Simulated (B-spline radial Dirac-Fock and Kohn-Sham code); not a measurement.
## Photoelectron lines of Es³⁺ at 100 eV

System: the Es³⁺ ion in the configuration 1s2 2s2 2p6 3s2 3p6 3d10 4s2 4p6 4d10 4f14 5s2 5p6 5d10 5f10 6s2 6p6.

Level of theory: a relativistic central-field model (Hartree-Slater potential of the initial state, Latter tail, multipole expansion of the photon field, Dirac-Fock thresholds); a B-spline atomic structure program. The asymmetry parameter β is from the dipole term alone. Kinetic energies are from the vacuum level. Open shells are spread statistically over j, without multiplet splitting.

The last column is dσ/dΩ = σ/(4π) · [1 + β P₂(cos θ)] at θ = 90° from the polarisation vector of linearly polarised light.

```tsv
subshell	electrons	binding (eV)	kinetic (eV)	σ (kb)	β	dσ/dΩ (kb/sr)
5f5/2	4.29	39.67	60.33	7030	0.40	449
5f7/2	5.71	37.70	62.30	?	?	?
6s	2	96.40	3.60	133	-0.69	14.3
6p1/2	2	69.49	30.51	567	1.81	4.31
6p3/2	4	53.94	46.06	345	0.60	19.2
```

Problem. What are σ and β for 5f7/2?

Solution. σ = 8880 kb, the largest of all subshells and 52 % of the total, and β = 0.42, which gives dσ/dΩ = 558 kb/sr.

At such low photon energies correlation between channels can change these cross sections by tens of per cent.

Values without a named source are computed, but for edge energies of neutral atoms, which are taken from tables.
